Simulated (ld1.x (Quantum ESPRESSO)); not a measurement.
neodymium (Nd): excitation energies, all-electron against TM semilocal

| Item | Value |
| --- | --- |
| Element | neodymium |
| Generator | ld1.x (Quantum ESPRESSO) 7.5 |
| Type | norm-conserving Troullier–Martins (semilocal form) |
| Functional | PBE |
| Relativity | scalar-relativistic |
| Frozen core | [Kr] 4d10 5s2 |
| Valence charge | 12 |
| Reference configuration | 4f4 5p6 5d0 6s2 6p0 |
| Partial waves | 6s (bound): rc 2.75 bohr; 5d (bound, empty): rc 3.15 bohr; 4f (bound): rc 1.60 bohr; 5p (bound): rc 2.10 bohr |
| Local potential | the p channel |
| Core correction | none |

Energies are relative to the spin-unpolarised reference configuration 4f4 5p6 5d0 6s2 6p0; without spin polarisation the order of configurations can differ from experiment.

```tsv
valence configuration	charge	ΔE all-electron (eV)	error AE − PS (meV)
4f4 5p6 5d0 6s1 6p0	+1	5.798	+6.8
4f4 5p6 5d0 6s0 6p0	+2	16.585	+20
4f3 5p6 5d0 6s0 6p0	+3	39.034	+124
4f3 5p6 5d1 6s1 6p0	+1	8.101	+273
4f4 5p6 5d1 6s0 6p0	+1	6.873	-5.5
4f2 5p6 5d0 6s0 6p0	+4	79.150	+493
4f4 5p6 5d0.5 6s1.5 6p0	0	0.825	-0.7
```

Levels in the configuration 4f4 5p6 5d1 6s0 6p0:

| level | all-electron (eV) | pseudo (eV) |
| --- | --- | --- |
| 4f | -5.913 | -5.868 |
| 5p | -26.322 | -26.290 |
| 5d | -6.128 | -6.115 |

These tests converged, but a pseudo level misses the all-electron one widely, so the file describes the atom poorly there or has found another state: 4f4 5p6 5d0 6s0 6p0: empty 6p by 6.7 eV; 4f3 5p6 5d0 6s0 6p0: empty 6s by 2.5 eV.

The run behind this needed 2.3 s on one thread (processor not recorded).
